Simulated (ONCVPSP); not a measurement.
# What the settings do to the ONCV potential of neptunium (Np)

Base potential:

Np, optimised norm-conserving Vanderbilt (ONCV), made with ONCVPSP 4.0.1 (PBEsol, scalar-relativistic). Core [Xe] 4f14 5d10, reference 5f4 6s2 6p6 6d1 7s2. Waves: 6s+7s: rc 2.50 bohr, ncon 4, nbas 7, qcut 4.4 1/bohr, 2 projectors; 6p: rc 3.05 bohr, ncon 5, nbas 8, qcut 4.7 1/bohr, 2 projectors, debl 0.5 Ha; 6d: rc 3.95 bohr, ncon 5, nbas 9, qcut 3.4 1/bohr, 3 projectors, debl 3.4 Ha; 5f: rc 1.95 bohr, ncon 4, nbas 9, qcut 9.6 1/bohr, 2 projectors, debl 0.6 Ha. Local part: polynomial inside 1.50 bohr (lpopt 5, dvloc0 0 Ha). Core correction: polynomial model core, fcfact 0.3.

In the p channel the program set the typed energies aside and used -0.882, 0.250 Ha.

All-electron outer shells of the reference configuration (PBEsol, scalar-relativistic, ld1.x):

| shell | level (eV) | outermost node (bohr) | outermost maximum (bohr) |
| --- | --- | --- | --- |
| 5d | -104.61 | 0.42 | 0.78 |
| 6s | -50.01 | 0.76 | 1.32 |
| 6p | -24.01 | 0.87 | 1.58 |
| 7s | -4.34 | 1.71 | 3.42 |
| 5f | -4.29 | 0.43 | 1.02 |
| 6d | -2.29 | 1.05 | 2.35 |

Cutoffs, loose and tight: the cutoffs (Ha) at which the residual kinetic energy of the hardest occupied pseudo-wave falls to 1 and 0.1 mHa per electron. They do not see the model core or the augmentation charge, which bear on the density cutoff. Test errors are all-electron minus pseudo excitation energies from the reference, over the configurations 5f4 6s2 6p6 6d1 7s1; 5f4 6s2 6p6 6d1 7s0; 5f4 6s2 6p6 6d0 7s0; 5f4 6s2 6p6 6d1.5 7s1.5. A dash means not determined; rows that change the core or the reference have their own tests. The largest error is taken over the tests solved by every variant that gives reliable tests at all: 5f4 6s2 6p6 6d1 7s0; 5f4 6s2 6p6 6d1 7s1; 5f4 6s2 6p6 6d1.5 7s1.5.

A true bound ghost makes a file unfit for plane-wave use even where its test errors are small: the radial tests pick states by their node count and pass the ghost by.

| change | outcome | cutoff, loose | cutoff, tight | bound ghosts | GHOST(+) flags above zero | largest test error (meV) |
| --- | --- | --- | --- | --- | --- | --- |
| base | generated, projector energies reset by the program | 34 Ha | 38 Ha | s | p, d | -118 |
| all radii but the core radius scaled by about 0.86 (s 2.16, p 2.62, d 3.40, f 1.68 bohr); local potential polynomial inside 1.30 bohr (lpopt 5, dvloc0 0 Ha) | generated, projector energies reset by the program | 38 Ha | 42 Ha | s | p, d | -13 |
| p: rc 3.52 | generated, projector energies reset by the program | 34 Ha | 38 Ha | s | p, d | -118 |
| local potential polynomial inside 1.50 bohr (lpopt 2, dvloc0 0 Ha) | generated, projector energies reset by the program | 34 Ha | 38 Ha | none | d | -119 |
| core correction polynomial model core, fcfact 0.66 | generated, projector energies reset by the program | 34 Ha | 38 Ha | s | p, d | -119 |
| d: qcut 2.5 | generated, projector energies reset by the program | 34 Ha | 38 Ha | s | p, d | -112 |
| d: debl 0.3 | generated, projector energies reset by the program | 34 Ha | 38 Ha | s | p, d | -16 |
| p: nproj 1 | generated | 34 Ha | 38 Ha | s | d | -118 |

Cost: 8 timed runs behind this took 6.6 to 7.4 s of wall time each (median 7.2 s), on one thread (processor not recorded).
